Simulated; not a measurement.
Reactions of `O[SiH](S)P[SiH3]`.

Isolated molecules relaxed with PBE0-D4/def2-TZVP; ΔE leaves out vibrations. CBS: MP2 limit from def2 TZ/QZ plus the TZ coupled-cluster correction, frozen cores. This one scheme is used for every species. Functionals use def2-TZVPP. For Ga, Se outer-core shells are correlated without core-valence functions, which leaves a few kJ/mol of doubt a bond. Scalar relativity is left out up to krypton. One conformer a species, not always the lowest.

```
                                                                  reaction  r2SCAN-D4 (kcal/mol)  CCSD(T)/CBS(def2) (kcal/mol)
`O[SiH](S)P[SiH3]` + `C1[SiH2][Se]1` → `[SiH3][SiH]1C[Se]1` + `O[SiH](P)S`                   4.8                           5.2
     `O[SiH](S)P[SiH3]` + `[NH2][AlH2]` → `[AlH2][NH]P[SiH3]` + `O[SiH2]S`                  17.0                          15.9
                              `O[SiH](S)P[SiH3]` → `O[SiH](P)S` + `[SiH2]`                  69.4                          64.2
     `O[SiH](S)P[SiH3]` + `[NH2][GaH2]` → `[SiH3]P[NH][GaH2]` + `O[SiH2]S`                  16.7                          15.4
     `O[SiH](S)P[SiH3]` + `C#C[SiH2]S` → `C#C[SiH2]S[SiH3]` + `O[SiH](P)S`                  -7.7                          -8.0
                          `O[SiH](S)P[SiH3]` + H₂ → `O[SiH2]P[SiH3]` + H₂S                  14.0                          13.0
                          `O[SiH](S)P[SiH3]` + H₂ → `[SiH3]P` + `O[SiH2]S`                   4.9                           3.9
                      `O[SiH](S)P[SiH3]` + HCl → `O[SiH](S)Cl` + `[SiH3]P`                 -17.0                         -16.6
                    `O[SiH](S)P[SiH3]` + CH₃SH → `CS[SiH](O)S` + `[SiH3]P`                  -8.0                          -7.8
                                `O[SiH](S)P[SiH3]` → `OP[SiH3]` + `[SiH]S`                  81.4                          78.6
```

Largest T1 diagnostic: 0.016, for `[SiH]S`.

Wall times of runs on species here (2 to 12 atoms): PBE0-D4/def2-TZVPP single point (22 runs), 0.05 to 6 s each; r2SCAN-D4/def2-TZVPP single point (22 runs), 0.2 to 8 s each; PBE0-D4/def2-TZVP relaxation (22 runs), 0.15 to 65 s each; CCSD(T)/def2-TZVPP single point (22 runs), 0.1 s to 4.8 min each; PBE0-D4/def2-TZVP vibrational analysis (18 runs), 0.15 s to 4.1 min each. They ran on 2 to 4 threads of various AMD EPYC, Arm Neoverse and Intel Xeon processors (where recorded). Some hosts were shared, and the program was a development build.
